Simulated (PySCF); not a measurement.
One ligand changed at a time: L-Cu-X. Isolated molecules, 0 K electronic values unless said otherwise. One relaxed conformer stands for each flexible species; it need not be the lowest. Multiplicities are imposed; where one is given, others were not computed.

The numbers are results of PySCF with PBE-D3(BJ)/def2-TZVP // TPSS-D3(BJ)/def2-SVP, not measurements. All candidates: neutral, multiplicity 1. 

- LUMO: -2.22 eV
- HOMO: -5.16 eV
- HOMO–LUMO gap: 2.94 eV

Q: Identify which member has these values.
A) [Cu(H2O)(CN)]
B) [Cu(CO)(CN)]
C) [Cu(CNH)(OH)]
D) [Cu(C2H4)(OH)]

A: C, [Cu(CNH)(OH)]. The others give [Cu(CO)(CN)]: -4.11 eV, -7.23 eV, 3.13 eV; [Cu(H2O)(CN)]: -2.46 eV, -5.99 eV, 3.53 eV; [Cu(C2H4)(OH)]: -2.50 eV, -5.59 eV, 3.10 eV
